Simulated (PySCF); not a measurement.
C₂H₆Zn (SMILES C[CH2][ZnH]), singlet, at a GFN2-xTB geometry (such geometries of metal compounds can be far from the true shape); PBE0/6-31G, IEF-PCM(water) (PySCF).

Starting point, a job that works:

Here is a job for PySCF.
```python
from pyscf import gto, scf, dft, solvent

mol = gto.Mole()
mol.atom = '''
    Zn   -0.069066    0.132493    0.831446
    H    -0.602186    1.136992    1.887826
    C     0.378257   -0.778689   -0.917558
    C    -0.062057    0.174069   -2.036546
    H    -0.139637   -1.727557   -1.061163
    H     1.435966   -0.999397   -1.060352
    H     0.483402    1.117650   -1.994031
    H    -1.128468    0.396708   -1.975354
    H     0.125712   -0.271470   -3.015694
'''
mol.basis = '6-31g'
mol.charge = 0
mol.spin = 0
mol.verbose = 3
mol.build()

mf = dft.RKS(mol)
mf.xc = 'pbe0'
mf = mf.PCM()
mf.with_solvent.method = 'IEF-PCM'
mf.with_solvent.eps = 78.3553
mf.kernel()
```

It converges to -1858.49702 Eh.

Edit:
```diff
 mf.with_solvent.method = 'IEF-PCM'
-mf.with_solvent.eps = 78.3553
+mf.with_solvent.eps = 1.78
 mf.kernel()
```

Q: What happens when this is run?

A: The optical dielectric constant of water was typed for the static one. The run ends without an error, but with the wrong result: -1858.48633 Eh against -1858.49702 Eh for the correct input (6.71 kcal/mol).

Edit:
```diff
 mf = mf.PCM()
-mf.with_solvent.method = 'IEF-PCM'
+mf.with_solvent.method = 'IEFPCM-SMD'
 mf.with_solvent.eps = 78.3553
```

Q: What happens when this is run?

A: The model's name is misspelt. The run stops with an error: `RuntimeError: Unknown implicit solvent model: IEFPCM-SMD`.

Edit:
```diff
 mf.xc = 'pbe0'
-mf = mf.PCM()
-mf.with_solvent.method = 'IEF-PCM'
-mf.with_solvent.eps = 78.3553
+mf.PCM()
 mf.kernel()
```

Q: What does the program do after this edit?

A: mf.PCM() returns a new object, which wasn't kept. The run ends without an error, but with the wrong result: -1858.48142 Eh against -1858.49702 Eh for the correct input (9.78 kcal/mol).
